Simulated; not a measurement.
Polarisabilities and homonuclear dispersion coefficients (atomic units). Code: a radial shooting solver on a logarithmic mesh with Libxc functionals. Model: scalar-relativistic Kohn-Sham, LB94 model potential, spin-polarised, spherical densities, finite nucleus; open shells are filled with parallel spins first (spin-orbit coupling, left out, can overturn this in heavy ions); Fermi nuclear charge, rms radius of each element as measured or else 0.836 A^(1/3) + 0.57 fm. Response by self-consistent Sternheimer equations with the Hartree and adiabatic LDA kernel, the relativistic mass of each level held fixed and spin-orbit coupling left out. For heavy and open-shell atoms this level of theory can miss by tens of per cent. "Uncoupled" leaves out the induced potential. Quadrupole and octupole values are given only where no p, d or f shell is open.

| species | configuration | alpha1 (bohr^3) | alpha1, uncoupled | alpha2 (bohr^5) | alpha3 (bohr^7) | C6 | C8 | recommended alpha1 |
|---|---|---|---|---|---|---|---|---|
| Rb | [Kr] 5s1 | 189.3 | 224.0 | 4458 | 110500 | 2231 | 274800 | 319.8 +/- 0.3 |
| Sn3+ | [Kr] 4d10 5s1 | 7.862 | 12.32 | 19.15 | 103.2 | 31.85 | 464.3 | - |
| Rb2+ | [Ar] 3d10 4s2 4p5 | 6.614 | 10.42 | - | - | 32.86 | - | - |
| Gd3+ | [Xe] 4f7 | 5.663 | 10.45 | - | - | 31.79 | - | - |
| Tc | [Kr] 4d5 5s2 | 61.00 | 118.8 | - | - | 639.7 | - | 79 +/- 10 |

Recommended values: Schwerdtfeger and Nagle, table of static dipole polarisabilities (2023 update), measured or computed.

Time and hardware: 5 timed runs behind this took 1.3 to 5.7 s of wall time each (median 1.8 s), on one thread (processor not recorded).
